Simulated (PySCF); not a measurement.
All values below come from r2SCAN-D4/def2-TZVP (PySCF). Gas-phase values, no solvent. 

Reference species (SMILES): `C[Si](F)(F)F` (neutral, multiplicity 1).

```yaml
dipole_moment: 2.35 D
```

Changed species: `F[Si]([SiH3])(F)F` (whole molecule; the reference has whole molecule).

Problem. What does the change do to the dipole moment?

Solution. the dipole moment falls by 0.38 D, to 1.97 D.
